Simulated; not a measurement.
The gradient vanishes at this geometry of H7NSi2 (charge +1), reached from a start meant as [disilazane]+, here in pieces H5NSi2 + H2.

```xyz
10

Si     1.2517    -0.3982     0.0000
N     -0.1304    -1.3922     0.0000
Si    -1.8162    -1.1502     0.0000
H      1.0142     1.0480     0.0000
H      2.5364    -1.1018     0.0000
H      1.3413     3.7490     0.0000
H      0.1125    -2.3833     0.0000
H     -2.2707     0.2426     0.0000
H     -2.6332    -2.3656     0.0000
H      0.5943     3.7518     0.0000
```
Charge +1, spin multiplicity 2.

Task: A frequency calculation with PBE0/def2-TZVP, unrestricted follows. What does it show?

Result: Saddle of order 3, 472i, 338i, 61i cm⁻¹. Modes (cm⁻¹): 472i, 338i, 61i, 22, 42, 98, 197, 209, 271, 312, 586, 599 (the lowest ones). The lowest imaginary mode moves mainly H9, H5, H8, H4. Stepping along it and relaxing lowers the energy by 4.19 kcal/mol: the bonds are kept (pieces H5NSi2 + H2) (that point against this one: N–Si 1.65/1.79 against 1.70 Å; sorted bond angles differing by up to 11°; H–Si–N–Si torsions 6/13/138/171° against 0/180°, perhaps another electronic state), and the point group is then C1 (very flat minimum (lowest mode 18 cm⁻¹; its symmetry is not resolved)). Another start of this set ends 20.3 kcal/mol lower than the final point (the intended structure, bonds 1 H–N, 6 H–Si, 2 N–Si; C2). At the final point <S²> = 0.76. Which piece holds the charge and spin is not read from the run. At the end point: Distances between the pieces and their soft modes are only loosely converged.
